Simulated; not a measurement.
All-electron atom: the plutonium ion Pu44+ in [Kr] 4d10 4f4. Calculated with a radial shooting solver on a logarithmic mesh with Libxc functionals: non-relativistic Kohn-Sham, TPSS, spin-polarised, spherical densities, point nucleus; open shells are filled with parallel spins first (spin-orbit coupling, left out, can overturn this in heavy ions); meta-GGA in the generalised Kohn-Sham scheme; relativity is left out, which matters for an element this heavy. Some entries of the table are withheld. Estimate them.

| orbital | occ. | eigenvalue (eV) | r(max) (bohr) |
|---|---|---|---|
| 1s down | 1 | -106975.1 | 0.01068 |
| 1s up | 1 | -106975.1 | 0.01068 |
| 2s up | 1 | -20177.01 | 0.05773 |
| 2s down | 1 | -20176.71 | 0.05773 |
| 2p up | 3 | -19590.44 | 0.04468 |
| 2p down | 3 | -19590.25 | 0.04468 |
| 3s up | 1 | -6482.374 | 0.1553 |
| 3s down | 1 | -6473.736 | 0.1552 |
| 3p up | 3 | -6200.027 | 0.1455 |
| 3p down | 3 | -6192.198 | 0.1454 |
| 3d up | 5 | -5676.946 | 0.1134 |
| 3d down | 5 | -5671.250 | 0.1133 |
| 4s up | 1 | -2830.616 | (1) |
| 4s down | 1 | -2822.711 | (2) |
| 4p up | 3 | -2698.977 | 0.3223 |
| 4p down | 3 | -2690.750 | 0.3225 |
| 4d up | 5 | (3) | (4) |
| 4d down | 5 | (5) | (6) |
| 4f up | 4 | -2147.680 | 0.2507 |
| 4f down | 0 | -2136.083 | 0.2512 |

Answer. 
(1) 4s up r(max) (bohr): 0.3271
(2) 4s down r(max) (bohr): 0.3272
(3) 4d up eigenvalue (eV): -2459.361
(4) 4d up r(max) (bohr): 0.3064
(5) 4d down eigenvalue (eV): -2450.198
(6) 4d down r(max) (bohr): 0.3067

Time and hardware: the run behind this needed 0.13 s on one thread (processor not recorded).
